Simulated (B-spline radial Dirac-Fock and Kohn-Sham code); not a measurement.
Calculated with a radial finite-basis atomic code, using ΔSCF Dirac-Fock with Breit, self-energy and vacuum polarisation, finite nucleus, configuration average. Correlation energy is missing from these numbers.

Q: An atom or ion in its tabulated ground configuration has these computed binding energies (the last is its least bound level). Which is it?

```csv
level,binding energy (eV)
K,105773.0
M3,5625.3
M4,5094.6
M5,4949.7
N1,2861.8
N3,2494.0
N5,2207.7
```

A: Ra⁴²⁺: Z = 88 with 46 electrons, [Kr] 4d10. The hydrogen-like estimate √(E/Ry) = 88.2 for the K level lies 0.2 above Z (screening lowers it, relativity raises it); the outermost level, at 2207.7 eV, fixes the charge.

Q: Identify the element and charge state from the binding energies below (tabulated ground configuration; the least bound level is included).

```csv
level,binding energy (eV)
L2,15777.8
M2,3767.7
M5,2647.0
N5,509.7
O1,232.5
O2,184.9
O5,86.79
```

A: Bi⁵⁺: Z = 83 with 78 electrons, [Xe] 4f14 5d10.
